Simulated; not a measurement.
The numbers below are computed, except where a source is named.
Species: At+. Configuration: [Hg] 6p4 (the NIST ground configuration). Level of theory: scalar-relativistic Kohn-Sham, OLYP, spin-polarised, spherical densities, finite nucleus; open shells are filled with parallel spins first (spin-orbit coupling, left out, can overturn this in heavy ions); Fermi nuclear charge, rms radius 5.5391 fm (a radial shooting solver on a logarithmic mesh with Libxc functionals).

Unscreened Slater integrals over Kohn-Sham orbitals (eV). They are taken over the spin-up orbitals.

\begin{tabular}{lr}
integral & value \\ \hline
F0(6p,6p) & 10.026 \\
F2(6p,6p) & 5.4632 \\
F0(6p,6s) & 11.089 \\
G1(6p,6s) & 6.8498 \\
F0(6p,5d) & 12.356 \\
F2(6p,5d) & 3.8772 \\
G1(6p,5d) & 1.3482 \\
G3(6p,5d) & 1.1886 \\
F0(6s,6s) & 12.746 \\
F0(6s,5d) & 15.102 \\
G2(6s,5d) & 2.9035 \\
F0(5d,5d) & 21.898 \\
F2(5d,5d) & 11.526 \\
F4(5d,5d) & 7.7551 \\
\end{tabular}

Derived for the open shells (J is the average intra-shell exchange parameter used in DFT+U). 6p: J = F2/5 = 1.093 eV.

Timing: the calculation behind this needed 0.3 s of wall time on one thread (processor not recorded).
